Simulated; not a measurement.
Q: The table gives one normalised radial function P(r) = r R(r) (large component) of Bk+ in [Hg] 5f9 6p5 7s1 7p1 (r in bohr). Calculated with a radial shooting solver on a logarithmic mesh with Libxc functionals: Dirac Kohn-Sham, XLYP, spin-unpolarised, spherical densities, finite nucleus; open shells are shared between the two j in proportion to 2j + 1; Fermi nuclear charge, rms radius 5.82 fm (estimated from 0.836 A^(1/3) + 0.57 fm).

r           P
0.003125   0.0037
0.005091   0.0083
0.008294   0.0176
0.01362    0.0336
0.02219    0.0516
0.03614    0.0507
0.05888   -0.0017
0.09669   -0.0734
0.1575    -0.0105
0.2566     0.1061
0.4214    -0.0679
0.6864    -0.1064
1.118      0.2163
1.822      0.1230
2.991     -0.3764
4.873     -0.5041
7.939     -0.1922
13.04     -0.0149

Which n and l does it have? It may be an empty orbital.

A: n = 7, l = 1: the number of nodes gives n - l - 1 = 5, the rise at small r points to l (this Dirac orbital starts outside the nucleus as r^gamma with gamma = sqrt((l + 1)^2 - (Z/c)^2) = 1.87; the j = 3/2 orbital of l + 1 starts with the same power, but with a smaller coefficient, and then steepens), and the extent must fit the shell. The curve is that of 7p3/2; the two j differ most near the nucleus, where j = l - 1/2 has the larger amplitude, and in heavy atoms j = l - 1/2 is also the more compact. 7p3/2: eigenvalue -6.187 eV, 5 radial nodes at r = 0.0583, 0.163, 0.369, 0.813, 2.08 bohr, <r> = 4.77 bohr, 90 % of the charge inside 6.90 bohr.

Run time: the run behind this took 0.26 s of wall time on one thread (processor not recorded).
